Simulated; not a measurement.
Fractional charge and spin in the 7s shell of lawrencium: the spin-up occupation runs from 0 to 1 and the spin-down occupation from 0 to 1; the fullest corner is Lr+, [Rn] 5f14 7s(up 1, down 1). Method: scalar-relativistic Kohn-Sham, LDA (Slater exchange, Perdew-Wang correlation), spin-polarised, spherical densities, finite nucleus; Fermi nuclear charge, rms radius of each element as measured or else 0.836 A^(1/3) + 0.57 fm; computed with a radial shooting solver on a logarithmic mesh with Libxc functionals. Energy (eV) above the fullest corner. The planes named below are the two flat planes that join the four corners, with an edge along up + down = one added electron.

| down \ up | 0 | 0.25 | 0.5 | 0.75 | 1 |
|---|---|---|---|---|---|
| 0 | 37.256 | 31.046 | 25.243 | 19.863 | 14.911 |
| 0.25 | 31.046 | 25.309 | 19.981 | 15.073 | 10.588 |
| 0.5 | 25.243 | 19.981 | 15.126 | 10.686 | 6.660 |
| 0.75 | 19.863 | 15.073 | 10.686 | 6.705 | 3.131 |
| 1 | 14.911 | 10.588 | 6.660 | 3.131 | 0.000 |

Corners above the fullest one (they belong to Lr2+ and the next ion): (up 1, down 0) 14.911 eV, (up 0, down 1) 14.911 eV, (up 0, down 0) 37.256 eV. With half an added electron in each spin the energy lies 0.215 eV from the planes (fractional-spin error, the static-correlation error of a stretched bond), and with half an added electron in spin up alone -0.840 eV (fractional-charge error). For a frontier s shell over closed shells the exact functional lies on the planes.

Run times: 15 timed runs behind this took 0.53 to 0.71 s of wall time each (median 0.66 s), on one thread (processor not recorded).
